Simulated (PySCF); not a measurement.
Order these species by their calculated properties.

Each SMILES stands for a single optimised conformer of the isolated species, non-relativistic unless stated; the electronic structure was computed with PySCF and density fitting.

The conformers computed, where there is a choice (atom-mapped SMILES and torsion angles):
- `[SiH3:1][CH2:2][c:3]1[cH:4][n:5][cH:6][n:7]1[SiH3:8]`: Si1–C2–C3–C4 86°
- `[CH:1]#[C:2][C@H:3]([CH2:4][CH:5]=[CH2:6])[C:7]([NH2:8])=[S:9]`: C2–C3–C4–C5 59°, C3–C4–C5–C6 116°, C2–C3–C7–N8 10°, H–N8–C7–C3 180°, H–N8–C7–C3 -3°
- `[CH3:1][C:2](=[O:3])[SiH2:4][F:5]`: C1–C2–Si4–F5 -2°

Task: Rank by dipole moment, highest first (CAM-B3LYP/def2-SVPD at PBE0-D3(BJ)/def2-SVP geometries).
A. `O=CC#CC(F)(F)F`
B. `C#C[C@H](CC=C)C(N)=S`
C. `[SiH3]CC1=CN=CN1[SiH3]`
D. `O=C(C)[SiH2]F`

Result: B (4.17 D), C (3.65 D), A (1.99 D), D (1.33 D).

Task: Give the two extremes of that set in atomic units.

Result: `CC(=O)[SiH2]F`: 0.52 au; `C#C[C@H](CC=C)C(N)=S`: 1.64 au.

Task: Rank by smallest rotational constant, lowest first (PBE0-D3(BJ)/def2-SVP).
A. `[SiH3]Cc1cncn1[SiH3]`
B. `[CH2]([AlH2])[SiH3]`
C. `O=CC#CC(F)(F)F`
D. `CC(=O)[SiH2]F`

Result: A (0.786 GHz), C (0.862 GHz), D (2.008 GHz), B (2.728 GHz).

Task: Rank by lowest singlet excitation, lowest first (TDDFT CAM-B3LYP/def2-SVPD at PBE0-D3(BJ)/def2-SVP geometries).
A. `C#C[C@H](CC=C)C(N)=S`
B. `O=CC#CC(F)(F)F`
C. `CC(=O)[SiH2]F`
D. `[SiH3]Cc1cncn1[SiH3]`

Result: A (3.49 eV), C (3.59 eV), B (3.79 eV), D (5.75 eV).

Task: Rank by electronic spatial extent ⟨r²⟩ about the centre of nuclear charge, highest first (CAM-B3LYP/def2-SVPD at PBE0-D3(BJ)/def2-SVP geometries).
A. `O=CC#CC(F)(F)F`
B. `C#C[C@H](CC=C)C(N)=S`
C. `CC(=O)[SiH2]F`
D. `[SiH3]Cc1cncn1[SiH3]`

Result: B (1688 bohr²), D (1522 bohr²), A (1223 bohr²), C (588 bohr²).

Task: Give the two extremes of that set in Å².

Result: `CC(=O)[SiH2]F`: 165 Å²; `C#C[C@H](CC=C)C(N)=S`: 473 Å².

Wall time of the runs with 9 to 18 atoms in the input: PBE0-D3(BJ)/def2-SVP geometry optimisation (4 runs), 31 to 88 s each; TDDFT CAM-B3LYP/def2-SVPD (4 runs), 56 s to 4.2 min each. They ran on one thread of various Arm Neoverse and Intel Xeon processors. This isn't a like-for-like benchmark. The hosts were shared with other jobs.
